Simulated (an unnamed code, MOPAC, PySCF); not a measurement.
Dimer: AsH3 (SMILES [AsH3]) (first 4 atoms) with H4OSi (SMILES O[SiH3]); geometry from B3LYP-D3(BJ)/def2-TZVP, rigid monomers moved along the line of their centres of mass till As1···H7 is 2.37 Å.
(charge 0, multiplicity 1):
```xyz
10

As    -0.37087    -0.12669    -0.24454
H     -1.82746    -0.18720    -0.67451
H      0.14982    -0.50947    -1.62038
H     -0.25697     1.36492    -0.51510
O      0.67792    -1.30685     2.66302
Si     0.55502    -0.04824     3.71966
H      0.41897    -1.13882     1.74752
H      1.43999     1.08325     3.34103
H      0.96009    -0.57170     5.03993
H     -0.83320     0.47572     3.79597
```

Monomers are frozen at their geometry in the pair; levels with a basis set take the counterpoise correction. Rows marked so take none.

Correlated levels freeze the cores. Filled d and f shells under p-block atoms count as core. CBS: X⁻³ extrapolation of the correlation energy, Hartree–Fock from the larger set. Rows in 3-21G, 6-31G*, LANL2DZ, STO-3G carry no dispersion term and start afresh at each structure (6-31G* with six Cartesian d functions); the Pople sets are all-electron and without relativity. MP2/6-31G* freezes PySCF's default core, which leaves 3d correlated. LANL2DZ brings its own core potentials from Na on. The state reached by PM3, PM7 isn't checked; PM7 holds dispersion and hydrogen-bond terms.

Run with the unnamed code with Gaussian orbitals; MOPAC for PM3, PM7 (differences of heats of formation); PySCF for 3-21G rows, 6-31G* rows, LANL2DZ rows, STO-3G rows, the dispersion terms. Each number belongs to the level named beside it.

Other levels give for the interaction energy: PBE/def2-TZVPPD -94.5; B3LYP/def2-TZVPPD -30.0; B3LYP-D3(BJ)/def2-TZVPPD -128.5; wB97M-V/def2-TZVPPD -89.4; MP2/CBS(def2-SVPD, def2-TZVPPD) + ΔCCSD(T)/def2-SVPD -77.9 meV.

Question: What do these common cheap choices give for the same quantity: PM3, PM7, HF/STO-3G (no counterpoise), HF/3-21G (no counterpoise), HF/6-31G* (no counterpoise), B3LYP/6-31G* (no counterpoise), B3LYP/LANL2DZ (no counterpoise), MP2/6-31G* (no counterpoise)?

Answer: PM3 194.2; PM7 75.4; HF/STO-3G (no counterpoise) -47.3; HF/3-21G (no counterpoise) 4.8; HF/6-31G* (no counterpoise) 59.6; B3LYP/6-31G* (no counterpoise) -47.3; B3LYP/LANL2DZ (no counterpoise) -87.6; MP2/6-31G* (no counterpoise) -78.2 meV. They span -87.6 to 194.2 meV.
